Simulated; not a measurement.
Cost and result for the atomization energy of CH6GaInO, SMILES `[CH3][GaH][O][InH2]` (10 atoms, 9 bonds).

Z-matrix (Å, degrees):
```
C
Ga 1 1.968
H 1 1.091 2 111.6
H 1 1.092 2 111.0 3 121.8
H 1 1.094 2 109.7 3 -119.9
O 2 1.781 1 119.2 3 17.0
H 2 1.568 1 126.2 3 -164.2
In 6 1.980 2 134.2 1 -10.0
H 8 1.710 6 112.6 2 171.2
H 8 1.718 6 115.1 2 -9.5
```

Charge 0, multiplicity 1. Correlated methods include outer-core shells of Ga, In, which these sets cover unevenly. Scalar relativity is left out up to krypton. In: def2 effective core potential. The geometry is a stationary point of PBE0-D4/def2-TZVP. It is one conformer, not always the lowest. Program: an electronic-structure code. All runs use 4 threads of an Arm Neoverse V1 on a shared host. Times are those of one run each, without the atoms' runs, and a repeat can differ threefold. Electronic energies, without spin–orbit coupling; frozen cores. CCSD(T)/CBS adds CCSD(T) − MP2 in def2-TZVPP to the MP2 limit, and its time is that of the two runs behind it. T1 = 0.016. With those shells the extrapolation isn't a true limit.

CCSD(T)/CBS is a level of theory with its own doubt, some kJ/mol a heavy atom from the limit and from the frozen cores, so smaller differences don't rank the functionals.

```tsv
level	functions	wall time	atomization (kcal/mol)	difference from CCSD(T)/CBS	per bond
revPBE-D4/def2-TZVPP	244	2.5 s	690.9	-23.6	-2.6
BLYP-D4/def2-TZVPP	244	2.6 s	696.6	-17.9	-2.0
BHLYP-D4/def2-TZVPP	244	4.3 s	684.3	-30.2	-3.4
CAM-B3LYP-D4/def2-TZVPP	244	4.5 s	709.4	-5.1	-0.6
r2SCAN-D4/def2-TZVPP (with forces)	244	6.5 s	710.7	-3.8	-0.4
PBE-QIDH/def2-TZVPP	244	7 s	702.1	-12.4	-1.4
B2PLYP/def2-TZVPP	244	7.5 s	697.5	-17.0	-1.9
B97M-V/def2-TZVPP	244	11 s	713.6	-0.9	-0.1
CCSD(T)/def2-SVP	116	12 s	670.4	-44.1	-4.9
ωB97M-V/def2-TZVPP (with forces)	244	14 s	707.8	-6.7	-0.7
MP2/def2-QZVPP	465	26 s	713.1	-1.4	-0.2
CCSD(T)/def2-TZVPP	244	4.6 min	698.7	-15.8	-1.8
CCSD(T)/CBS(def2)	–	5 min	714.5	0.0	0.0
```

At CCSD(T), def2-SVP lies −44.1 kcal/mol from the extrapolated value and def2-TZVPP −15.8 kcal/mol: correlation converges slowly with the basis, and small sets miss more of it in the bonded molecule than in its fragments. From PBE to PBE0 (25 % exact exchange), in def2-TZVPP and without D4, the atomization energy moves by −9.1 kcal/mol: exact exchange takes away binding that semilocal exchange gives to molecules. Leaving LDA and LC-ωPBE aside and taking each functional with its dispersion term where it has one, the values spread over 29.4 kcal/mol, from BHLYP-D4 to B97M-V. LDA lies +102.1 kcal/mol from PBE without D4, its usual overbinding.

Spin–orbit coupling would lower the free In atoms strongly, and the atomization energy with them, by more than many differences here.
